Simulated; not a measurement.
Reactions of C$_{2}$H$_{2}$F$_{3}$I, SMILES `FC(F)(F)CI`.

Gas-phase electronic energies from the program, PBE0-D4/def2-TZVP geometries. CCSD(T)/CBS is the MP2 limit (def2-TZVPP, def2-QZVPP) plus CCSD(T) − MP2 in def2-TZVPP, frozen cores. This one scheme is used for every species, atoms too. Functionals use def2-TZVPP. Open shells (•) are unrestricted, without spin–orbit coupling. Spin–orbit coupling would lower the free atoms: a little for C, F; strongly for I. def2 core potentials past Kr. For I, Se outer-core shells are correlated without core-valence functions, so the limit isn't a true one: a few kJ/mol of doubt a bond, and 10 to 20 or more in all where bonds break to atoms. Scalar relativity is left out up to krypton. One conformer a species, not always the lowest. Close contacts that the SMILES don't draw, and that count in the energies: F···Al 2.03 Å in `[F][Al]([F])[O]CC(F)(F)F`.

| reaction | PBE0-D4 (kJ/mol) | r2SCAN-D4 (kJ/mol) | ωB97M-V (kJ/mol) | CCSD(T)/CBS(def2) (kJ/mol) |
| --- | --- | --- | --- | --- |
| `FC(F)(F)CI` + `OCF` → `FCOC(F)(F)F` + `CI` | 2 | -2 | 1 | 8 |
| `FC(F)(F)CI` → 2 C• + 3 F• + 2 H• + I• | 2999 | 2997 | 2979 | 2983 |
| `FC(F)(F)CI` → `FCI` + `F[C]F` | 334 | 330 | 315 | 319 |
| `FC(F)(F)CI` + HI → `ICI` + `FC(F)F` | 31 | 36 | 38 | 26 |
| `FC(F)(F)CI` + H₂O → `OCC(F)(F)F` + HI | 29 | 27 | 28 | 41 |
| `FC(F)(F)CI` → `[CH2]C(F)(F)F`• + I• | 260 | 247 | 259 | 279 |
| `FC(F)(F)CI` + `[OH][Al]([F])[F]` → `[F][Al]([F])[O]CC(F)(F)F` + HI | 19 | 14 | 16 | 28 |
| `FC(F)(F)CI` + HCl → `ClCI` + `FC(F)F` | 46 | 50 | 53 | 50 |
| `FC(F)(F)CI` → `F[C](F)F`• + `[CH2]I`• | 402 | 384 | 427 | 427 |
| `FC(F)(F)CI` + `C[SeH]` → `C[Se]C(F)(F)F` + `CI` | 19 | 16 | 20 | 22 |

Largest T1 diagnostic: 0.017, for `F[C]F`.

Wall-clock times of runs on species here (2 to 11 atoms): PBE0-D4/def2-TZVPP single point (20 runs), 0.2 to 13 s each on 2 to 4 threads, plus one NVIDIA H100 GPU for one of the runs; PBE0-D4/def2-TZVP vibrational analysis (19 runs), 0.8 s to 2.4 min each on 2 to 4 threads. They ran on various AMD EPYC and Arm Neoverse processors (where recorded). Some hosts and some GPUs were shared, and the program was a development build.
